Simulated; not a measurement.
The numbers below are computed, except where a source is named.
Q: Numerical settings for the protactinium ion Pa2+, [Rn] 5f2 6d1. Code: a radial shooting solver on a logarithmic mesh with Libxc functionals. Model: Dirac Kohn-Sham, PBE, spin-unpolarised, spherical densities, finite nucleus; open shells fill j = l - 1/2 first; Fermi nuclear charge, rms radius 5.6995 fm. The defaults (mesh step 0.008 in ln r, mesh end at 40 bohr or more with all orbitals vanishing there, Anderson mixing 0.5 over 9 steps, residual threshold near 1e-9 with the energy settled to 1e-9 hartree or 1e-11 of itself, here a cap of 93 iterations) give E = -27285.760 hartree and 6d3/2 at -14.247 eV in 15 iterations. Run on one thread of a shared host, so times are rough (Arm Neoverse V2): 0.19 s of CPU time, 0.19 s wall, 15 iterations on 2299 mesh points. One setting is changed at a time: mesh step in ln r 0.005; mesh step in ln r 0.012; mesh step in ln r 0.05; mesh end (bohr) 1; mesh end (bohr) 8; residual threshold 1e-05; residual threshold 1e-16; mixing 0.2; linear mixing, mixing 0.05; linear mixing, mixing 1; mixing history 20; iteration cap 8. Which runs fail to converge, and which converge to a wrong energy?

A: Not converged within the cap: residual threshold 1e-16; linear mixing, mixing 0.05; linear mixing, mixing 1; iteration cap 8. Settled on a wrong energy, with an occupied level pushed above zero by the early mesh end: mesh end (bohr) 1 (+430 hartree). Apart from these: no run marked as converged misses the energy by more than 1 mhartree.
